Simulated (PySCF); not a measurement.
Predicted microwave data (PBE0/def2-SVPD in PySCF (dipole) on a GFN2-xTB geometry, gas phase) for one isomer of C8H9N:

* Rotational constants: A = 4142, B = 1040, C = 899.5 MHz
* Dipole components: |μa| = 0.59 D, |μb| = 1.79 D, |μc| = 0.07 D
* Inertial defect: -46.11 u·Å²
* κ: -0.91

Question: Which candidate fits, each taken in the one conformer that was computed?
A. `C[C@@H]1[C@H]2[C@H]3C[C@]1(C#N)[C@H]32`
B. `[CH2:1]=[CH:2][CH2:3][c:4]1[cH:5][cH:6][cH:7][cH:8][n:9]1` with C1–C2–C3–C4 121°, C2–C3–C4–C5 -73°
C. `[H]/[N:1]=[CH:2]\[C:3]1=[CH:4][CH:5]=[CH:6][CH2:7][CH:8]=[CH:9]1` with N1–C2–C3–C4 -174°, C3–C4–C5–C6 -34°, C5–C6–C7–C8 71°, C6–C7–C8–C9 -72°, C2–C3–C9–C8 -150°

Answer: B. It is C=CCc1ccccn1, a near-prolate asymmetric top, point group C1. The candidates at the same level (rigid rotor, commonest isotopes):

```csv
SMILES,A (MHz),B (MHz),C (MHz),μa (D),μb (D),μc (D),Δ (u·Å²),point group,rotor
C=CCc1ccccn1,4142,1040,899.5,0.59,1.79,0.07,-46.11,C1,near-prolate asymmetric top
[H]/N=C\C1=CC=CCC=C1,3458,1269,995.3,3.44,0.17,0.39,-36.59,C1,asymmetric top
C[C@@H]1[C@H]2[C@H]3C[C@]1(C#N)[C@H]32,2614,1803,1285,4.36,0.44,0.23,-80.38,C1,asymmetric top
```

`C[C@@H]1[C@H]2[C@H]3C[C@]1(C#N)[C@H]32` has B 73 % too high; `[H]/N=C\C1=CC=CCC=C1` has B 22 % too high. No structure here is proved a minimum.

Timing: 3 timed runs behind this (TDDFT PBE0/def2-SVPD; inputs of 18 atoms) took 41 to 60 s of wall time each, on one thread of Arm Neoverse V1 or Arm Neoverse V2. The hosts were shared, so the times are rough.
